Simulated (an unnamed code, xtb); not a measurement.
## Ranking isomers of C2H6F2Sn

4 gas-phase structures of C2H6F2Sn, found in a search over its isomers (lower ones may exist). Each was relaxed with GFN2-xTB; where two conformers were screened, the lower at r2SCAN-D4/def2-SVP is listed:

A. `FC[CH2][SnH2][F]`, a singlet
B. `C[CH2][SnH]([F])[F]`, a singlet
C. `[CH3][Sn]([CH3])([F])[F]`, a singlet
D. `C[C@H](F)[SnH2][F]`, a singlet

Question: Which do you expect lowest at r2SCAN-D4/def2-SVP, and how would the others follow?

Answer: Calculated order at r2SCAN-D4/def2-SVP: C (0.0), B (36.8), A (158.2), D (173.7) kJ/mol.

Energies above the lowest of each column, in kJ/mol; the last columns are at B3LYP-D3(BJ)/def2-SVP geometries and were run for some of them only (a dash: not run or not comparable):

```json
{"structure": "C", "GFN2-xTB": "17.6", "HF/STO-3G": "0.0", "r2SCAN-D4/def2-SVP": "0.0", "B3LYP-D3(BJ)/def2-SVP": "0.0", "CCSD(T)/def2-SVP + ΔMP2/def2-TZVPP": "0.0"}
{"structure": "B", "GFN2-xTB": "0.0", "HF/STO-3G": "54.7", "r2SCAN-D4/def2-SVP": "36.8", "B3LYP-D3(BJ)/def2-SVP": "38.6", "CCSD(T)/def2-SVP + ΔMP2/def2-TZVPP": "50.7"}
{"structure": "A", "GFN2-xTB": "94.7", "HF/STO-3G": "44.0", "r2SCAN-D4/def2-SVP": "158.2", "B3LYP-D3(BJ)/def2-SVP": "160.3", "CCSD(T)/def2-SVP + ΔMP2/def2-TZVPP": "187.3"}
{"structure": "D", "GFN2-xTB": "102.1", "HF/STO-3G": "71.8", "r2SCAN-D4/def2-SVP": "173.7", "B3LYP-D3(BJ)/def2-SVP": "–", "CCSD(T)/def2-SVP + ΔMP2/def2-TZVPP": "–"}
```

CCSD(T)/def2-SVP + ΔMP2/def2-TZVPP puts C lowest of those it was run on; GFN2-xTB picks B. Flexible structures stand in one conformer each, not always the lowest. Frequencies (B3LYP-D3(BJ)/def2-SVP) were run for A, B, C alone. The ΔMP2 step shifts differences by up to 20.7 kJ/mol, which makes them less sure. Atoms past krypton carry core potentials in the def2 sets, without spin–orbit terms. ΔMP2 is the change of the MP2 energy from the smaller to the larger basis.

Over these structures GFN2-xTB departs from r2SCAN-D4/def2-SVP by 29.0 kJ/mol on average once a common shift is removed. The r2SCAN-D4/def2-SVP energy: about 1 s on a shared host (unnamed code).

Hardware used for the timed runs behind this: 2 threads of Intel Xeon 6975P-C (Granite Rapids). The machines were shared, and the unnamed code was a development build.
